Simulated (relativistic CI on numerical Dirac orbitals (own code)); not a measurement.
**Line list: Electric-dipole lines, Hs88+**

Computed by Dirac-Coulomb-Breit CI, KLI orbitals optimised for each configuration, QED by a radiative potential, unscaled Slater integrals (own radial code, finite nucleus).

CI space (outside the closed core [Ne]): 3s²3p⁶3d², 3s²3p⁵3d³, 3s3p⁶3d³, 3s²3p⁶3d4s, 3s²3p⁶3d4p, 3s²3p⁶3d4d, 3s²3p⁵3d²4s, 3s²3p⁶3d4f, 3s²3p⁶4s², 3s²3p⁵3d²4p, 3s²3p⁶4s4p, 3p⁶3d⁴, 3p⁵3d⁵, 3p⁵3d⁴4s. Double excitations out of closed p, d and f shells are left out; levels of such configurations are missing from the list, as are those of other unlisted configurations, and high levels can miss mixing partners. These lack a partner that the ground configuration has and come out too high: 3s²3p⁵3d²4p.

| λ vac (nm) | Lower | Upper | A (s⁻¹) | log gf | S velocity/length |
| --- | --- | --- | --- | --- | --- |
| 0.23652 | 3s²3p⁶3d² ³F2 [1] | 3s²3p⁵3d²4s ³G°3 [170] | 2.31e+14 | 0.13 | 0.95 |
| 0.23662 | 3s²3p⁶3d² ³F2 [1] | 3s²3p⁵3d²4s ³F°2 [169] | 2.07e+14 | -0.06 | 0.96 |
| 0.23673 | 3s²3p⁶3d² ³F3 [3] | 3s²3p⁵3d²4s ³G°4 [190] | 1.83e+14 | 0.14 | 0.96 |
| 0.23712 | 3s²3p⁶3d² ¹G4 [5] | 3s²3p⁵3d²4s ¹H°5 [197] | 1.73e+14 | 0.21 | 0.96 |
| 0.42889 | 3s²3p⁶3d² ³F2 [1] | 3s²3p⁵3d³ ³D°1 [83] | 1.48e+14 | 0.09 | 0.92 |
| 0.43111 | 3s²3p⁶3d² ³F3 [3] | 3s²3p⁵3d³ ³F°3 [93] | 5.87e+13 | 0.06 | 0.92 |
| 0.43146 | 3s²3p⁶3d² ¹G4 [5] | 3s²3p⁵3d³ ¹F°3 [97] | 1.14e+14 | 0.35 | 0.92 |
| 0.43275 | 3s²3p⁶3d² ³F3 [3] | 3s²3p⁵3d³ ³D°2 [92] | 1.11e+14 | 0.19 | 0.92 |
| 0.43338 | 3s²3p⁶3d² ¹G4 [5] | 3s²3p⁵3d³ ¹G°4 [94] | 1.32e+14 | 0.52 | 0.92 |
| 0.43368 | 3s²3p⁶3d² ³P2 [4] | 3s²3p⁵3d³ ³F°3 [93] | 6.52e+13 | 0.11 | 0.93 |
| 0.43475 | 3s²3p⁶3d² ³F4 [12] | 3s²3p⁵3d³ ³G°5 [121] | 1.03e+14 | 0.50 | 0.93 |
| 0.43482 | 3s²3p⁶3d² ³F4 [12] | 3s²3p⁵3d³ ³F°4 [120] | 1.02e+14 | 0.42 | 0.92 |
| 0.43857 | 3s²3p⁶3d² ³F2 [1] | 3s²3p⁵3d³ ³F°2 [82] | 8.34e+13 | 0.08 | 0.92 |
| 0.44648 | 3s²3p⁵3d³ ³H°6 [15] | 3s3p⁶3d³ ³G5 [105] | 1.13e+14 | 0.57 | 0.97 |
| 0.44783 | 3s²3p⁵3d³ ³F°3 [9] | 3s3p⁶3d³ ³D2 [91] | 1.33e+14 | 0.30 | 0.97 |
| 0.44842 | 3s²3p⁵3d³ ⁵G°4 [13] | 3s3p⁶3d³ ⁵F3 [98] | 1.01e+14 | 0.33 | 0.98 |
| 1.2740 | 3s²3p⁶3d² ¹G4 [5] | 3s²3p⁵3d³ ¹F°3 [67] | 8.17e+12 | 0.14 | 0.79 |
| 1.2854 | 3s²3p⁶3d² ³F2 [1] | 3s²3p⁵3d³ ³F°2 [33] | 6.84e+12 | -0.07 | 0.80 |
| 1.2894 | 3s²3p⁶3d² ¹G4 [5] | 3s²3p⁵3d³ ¹G°4 [65] | 8.54e+12 | 0.28 | 0.81 |
| 1.2912 | 3s²3p⁶3d² ³F2 [1] | 3s²3p⁵3d³ ³G°3 [31] | 7.21e+12 | 0.10 | 0.82 |

Terms are leading LS components. Brackets give the number of a level in order of energy, since labels repeat. The list gives strong lines, with weight on those to low levels, among the lowest 200 of 1170 levels, so that lines to higher ones, which can be the strongest, are missing. Levels whose partners in the same complex of configurations lie outside the list can be far off, and so can their lines. Rates are taken at the computed energies, electric ones in the length gauge. A velocity-to-length ratio far from 1 marks an uncertain rate.

At this charge energies of transitions that change n are usually good to better than 1 %, and those within a shell (Δn = 0) to a few per cent.

LS names give the leading component of a level, which can be under half, so a name can repeat, a term be missing and a line seem to break the LS rules.

The run behind this needed 1.4 s of wall time on one thread of Arm Neoverse N1. The host was shared, so the time is rough.
